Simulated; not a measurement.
One start relaxed at several levels (unnamed code in def2-TZVP with def2 ECPs; the program runs unrestricted): TaF4, multiplicity 2.

```xyz
5

Ta     0.0027     0.0003     0.0095
F      0.5169     1.1833    -1.2842
F      0.0950    -1.2516     1.2951
F     -0.4582    -1.2743    -1.2184
F     -0.1564     1.3424     1.1981
```
Charge 0, spin multiplicity 2.

Bonds are judged by distance (1.2 times the sum of covalent radii, 1.32 for bridging hydrogen, 1.5 where pieces are held stiffly; atoms across a flat four-ring of two O, N, S or halogen bridges, and doubly bridged s-block atoms, are not joined).

The multiplicity alone is fixed; the levels may sit in different spatial states.

| level | first stationary point | lowering from it (kcal/mol) | final structure | point group | F–Ta bonds (Å) | lowest mode (cm⁻¹) | rough cost (core-s, shared machine) |
|---|---|---|---|---|---|---|---|
| PBE | minimum | 0.0 | same bonds, four-coordinate with largest angles of 140° and 140° | D2d | 1.879 | 152 | 100 |
| r2SCAN | minimum | 0.0 | same bonds, four-coordinate with largest angles of 142° and 142° | D2d | 1.869 | 152 | 200 |
| B3LYP (VWN5) | minimum | 0.0 | same bonds, four-coordinate with largest angles of 141° and 141° | D2d | 1.876 | 152 | 200 |
| PBE0 | minimum | 0.0 | same bonds, four-coordinate with largest angles of 140° and 140° | D2d | 1.864 | 155 | 200 |

No other multiplicity that converged ends lower. At the end point <S²> = 0.75. Spin–orbit coupling is left out, which matters for heavy atoms.
